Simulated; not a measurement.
Program: an electronic-structure code.

Input:

```yaml
crystal:
  periodic: [false, false, false]
  atoms:
    - { symbol: S, position_ang: [-1.640336, 1.266714, -0.817923] }
    - { symbol: S, position_ang: [0.201097, 0.503305, -1.468672] }
    - { symbol: Si, position_ang: [0.919341, -0.227265, 0.424923] }
    - { symbol: Cl, position_ang: [-0.209403, -1.853901, 1.074752] }
    - { symbol: H, position_ang: [-2.345404, 0.109348, -0.9152] }
    - { symbol: H, position_ang: [2.318568, -0.690504, 0.181868] }
    - { symbol: H, position_ang: [0.817237, 0.824202, 1.474451] }
magnetization:
  spin_polarized: true
basis:
  gaussian: { orbitals: cc-pVDZ }
hamiltonian:
  xc: pbe0
neb:
  order_check: false
  images: 0
  f_tol: 0.05
  max_iterations: 8
  climbing: false
  final_atoms:
    - { symbol: S, position_ang: [-1.999642, 1.55642514, -0.19042249] }
    - { symbol: S, position_ang: [-0.43890129, 0.73532876, -1.17605168] }
    - { symbol: Si, position_ang: [0.74366688, -0.23340388, 0.44254919] }
    - { symbol: Cl, position_ang: [-0.43245228, -1.60007188, 1.43451922] }
    - { symbol: H, position_ang: [-0.82295387, -0.4828883, -1.70693594] }
    - { symbol: H, position_ang: [1.90268856, -0.94815613, -0.17367139] }
    - { symbol: H, position_ang: [1.10869402, 0.90466528, 1.32421209] }
  initial_path:
    images:
      - { positions_ang: [[-1.640336, 1.266714, -0.817923], [0.201097, 0.503305, -1.468672], [0.919341, -0.227265, 0.424923], [-0.209403, -1.853901, 1.074752], [-2.345404, 0.109348, -0.9152], [2.318568, -0.690504, 0.181868], [0.817237, 0.824202, 1.474451]] }
      - { positions_ang: [[-1.81396989, 1.23638359, -0.38553406], [-0.19899985, 0.48471733, -1.28956357], [0.81304448, -0.22927685, 0.43726231], [-0.16311072, -1.73101252, 1.29465948], [-1.78428168, 0.09482025, -1.59033575], [2.16250317, -0.77772783, 0.04315352], [1.04591449, 0.85399504, 1.44455708]] }
      - { positions_ang: [[-1.999642, 1.55642514, -0.19042249], [-0.43890129, 0.73532876, -1.17605168], [0.74366688, -0.23340388, 0.44254919], [-0.43245228, -1.60007188, 1.43451922], [-0.82295387, -0.4828883, -1.70693594], [1.90268856, -0.94815613, -0.17367139], [1.10869402, 0.90466528, 1.32421209]] }
```

Command:

```bash
$ dft run input.yaml --threads 2 --pin off --max-ram 3072MiB --backend cpu --events-out ev --progress --plain --runs-dir out
```

Question: What happens when this is run?

Answer: The program refused the input.

```
Error: 2 input errors — fix all and re-run
  1. invalid value for `neb.images`: must be ≥ 1; got 0
  2. invalid value for `neb.initial_path`: its number of entries is 3 where neb.images is 0 — a listed band holds both endpoints and every movable image in path order, neb.images + 2 = 2 entries, and is never re-spaced: set neb.images to 1, or list 2 entries
```

Run time: the PBE0/cc-pVDZ path search behind this (7 atoms in its input) lasted 0.02 s of wall time on 2 threads of Intel Xeon 6975P-C (Granite Rapids). The host was shared, and the program was a development build.
